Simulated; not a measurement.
Program: an electronic-structure code. Geometries: PBE0-D4/def2-TZVP. ΔE: electronic, gas phase. CCSD(T)/CBS is the MP2 limit (def2-TZVPP, def2-QZVPP) plus CCSD(T) − MP2 in def2-TZVPP, frozen cores. This one scheme is used for every species. One conformer a species, not always the lowest.

`[CH3][Al]([NH2])[SH]` + `F[SiH2][SiH](Cl)Cl` → `[CH3][Al]([NH2])[SiH2]F` + `S[SiH](Cl)Cl`  (redistribution)

`[CH3][Al]([NH2])[SH]`:

Cartesian coordinates in Å:
```
C 1.513 -0.776 0.357
Al -0.045 0.285 -0.111
N -1.691 -0.342 0.037
S 0.237 2.335 -0.843
H 2.015 -0.366 1.239
H 2.248 -0.779 -0.453
H 1.252 -1.815 0.577
H -1.912 -1.269 0.363
H -2.537 0.157 -0.182
H -1.079 2.569 -0.983
```

`F[SiH2][SiH](Cl)Cl`:

Cartesian coordinates in Å:
```
F 0.078 1.663 -1.649
Si -0.727 0.576 -0.790
Si 0.692 -0.403 0.796
Cl 2.231 -1.373 -0.146
Cl -0.471 -1.760 1.808
H -1.236 -0.475 -1.705
H -1.855 1.261 -0.109
H 1.288 0.512 1.796
```

`[CH3][Al]([NH2])[SiH2]F`:

Cartesian coordinates in Å:
```
C 1.574 -1.176 0.536
Al -0.109 -0.243 0.230
N -1.577 -0.739 1.087
Si -0.376 1.683 -1.294
F 0.695 1.583 -2.503
H 2.321 -0.504 0.971
H 1.461 -2.030 1.209
H 1.997 -1.542 -0.405
H -1.628 -1.486 1.762
H -2.487 -0.324 0.967
H -0.145 3.003 -0.634
H -1.726 1.774 -1.926
```

`S[SiH](Cl)Cl`:

Z-matrix (Å, degrees):
```
Si
Cl 1 2.036
Cl 1 2.042 2 110.0
S 1 2.113 2 105.8 3 121.1
H 1 1.474 2 109.1 3 -116.8
H 4 1.346 1 92.9 2 -178.6
```

| level | ΔE (kJ/mol) |
| --- | --- |
| SCS-MP2/def2-TZVPP | 51.8 |
| CCSD/CBS(def2) | 52.6 |

Q: What does CCSD(T)/CBS give? (An estimate is asked.)

A: the program gave: +51.5 kJ/mol. The listed levels differ from it by 0.3, 1.1 kJ/mol.

Largest T1 diagnostic among the species: 0.012.

In def2-TZVPP, CCSD(T) changes the Hartree–Fock value by −7.4 kJ/mol (the triples alone add −1.1 kJ/mol) and MP2 changes it by −6.7 kJ/mol.

CCSD(T)/CBS has its own doubt, a few kJ/mol and more with outer-core shells, so smaller differences from it don't rank the levels.

Wall times of runs on species here (6 to 12 atoms): PBE0-D4/def2-TZVPP single point (4 runs), 2.6 to 4.9 s each on 2 to 4 threads; CCSD(T)/def2-QZVPP single point, 14 s on one NVIDIA H100 GPU, with 2 threads; PBE0-D4/def2-TZVP relaxation (4 runs), 17 s to 3.3 min each on 2 to 4 threads; PBE0-D4/def2-TZVP vibrational analysis (3 runs), 68 s to 3.5 min each on 2 to 4 threads. They ran on Arm Neoverse V2 or Intel Xeon at 2.6 GHz (where recorded). Some hosts and some GPUs were shared, so the times are rough. The program was a development build.
